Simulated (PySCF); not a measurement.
Choosing a molecule for a target property.

Species are written as SMILES; each is one conformer at its optimised geometry, gas phase, non-relativistic unless stated; the electronic structure was computed with PySCF and density fitting.

Dipoles, sizes and rotational constants follow the conformer. The torsions of the flexible species, by atom-mapped SMILES:
- `[CH:1]#[C:2][c:3]1[cH:4][c:5]([O:6][CH3:7])[n:8][se:9]1`: C4–C5–O6–C7 180°
- `[CH3:1][CH:2]([CH3:3])[C@@H:4]([F:5])[C@H:6]([CH3:7])[CH2:8][Cl:9]`: C1–C2–C4–F5 58°, C2–C4–C6–C7 -59°, C4–C6–C8–Cl9 -65°

The conformers of `CN(C)B1NBNBN1` and `CB(C)N1BNBNB1` aren't listed.

Question: Wanted: static isotropic polarisability below 80 au (B3LYP/def2-SVPD) and lowest singlet excitation below 6.4 eV (TDDFT B3LYP/def2-SVPD), at PBE0-D3(BJ)/def2-SVP geometries. Which candidate meets both?
A. `CN(C)B1NBNBN1`
B. `N1BNBN(B(C)C)B1`
C. `[NH3+][AlH3-]`
D. `[CH3][GeH2][Cl]`
E. `C#CC1=CC(OC)=N[Se]1`

Answer: C. Computed values:
| species | static isotropic polarisability | lowest singlet excitation |
| --- | --- | --- |
| [NH3+][AlH3-] | 46.4 au | 5.54 eV |
| [CH3][GeH2][Cl] | 59.0 au | 6.70 eV |
| CN(C)B1NBNBN1 | 97.5 au | 5.30 eV |
| N1BNBN(B(C)C)B1 | 99.9 au | 6.13 eV |
| C#CC1=CC(OC)=N[Se]1 | 112.5 au | 4.15 eV |

Question: Wanted: lowest triplet excitation (Tamm–Dancoff) below 6.4 eV (TDA B3LYP/def2-SVPD) and smallest rotational constant above 6 GHz (PBE0-D3(BJ)/def2-SVP), at PBE0-D3(BJ)/def2-SVP geometries. Which candidate meets both?
A. `[NH3+][AlH3-]`
B. `C#Cc1cc(OC)n[se]1`
C. `CC(C)[C@@H](F)[C@H](C)CCl`
D. `[GeH2]([CH3])[Cl]`

Answer: A. Computed values:
```csv
species,lowest triplet excitation (Tamm–Dancoff),smallest rotational constant
C#Cc1cc(OC)n[se]1,3.13 eV,0.601 GHz
[NH3+][AlH3-],5.39 eV,8.908 GHz
[GeH2]([CH3])[Cl],6.30 eV,2.677 GHz
CC(C)[C@@H](F)[C@H](C)CCl,6.57 eV,0.733 GHz
```

Question: Wanted: HOMO–LUMO gap between 7 eV and 7.5 eV (B3LYP/def2-SVPD) and HOMO energy below -7 eV (B3LYP/def2-SVPD), at PBE0-D3(BJ)/def2-SVP geometries. Which candidate meets both?
A. `[NH3+][AlH3-]`
B. `CC(C)[C@@H](F)[C@H](C)CCl`
C. `C#Cc1cc(OC)n[se]1`
D. `[H][Ge]([H])([CH3])[Cl]`
E. `CB(C)N1BNBNB1`
F. `CN(C)B1NBNBN1`

Answer: E. Computed values:
```csv
species,HOMO–LUMO gap,HOMO energy
C#Cc1cc(OC)n[se]1,4.60 eV,-6.51 eV
CN(C)B1NBNBN1,6.17 eV,-6.15 eV
[NH3+][AlH3-],6.39 eV,-7.22 eV
CB(C)N1BNBNB1,7.20 eV,-7.93 eV
[H][Ge]([H])([CH3])[Cl],7.81 eV,-8.31 eV
CC(C)[C@@H](F)[C@H](C)CCl,8.23 eV,-8.13 eV
```

Wall times with 8 to 23 atoms in the input: PBE0-D3(BJ)/def2-SVP geometry optimisation (4 runs), 5.6 s to 1.8 min each; TDDFT B3LYP/def2-SVPD (6 runs), 10 s to 18 min each. They ran on one thread of AMD EPYC 9B14 or Intel Xeon at 2.5 GHz (where recorded). This isn't a like-for-like benchmark. Some hosts were shared with other jobs, which can slow a run.
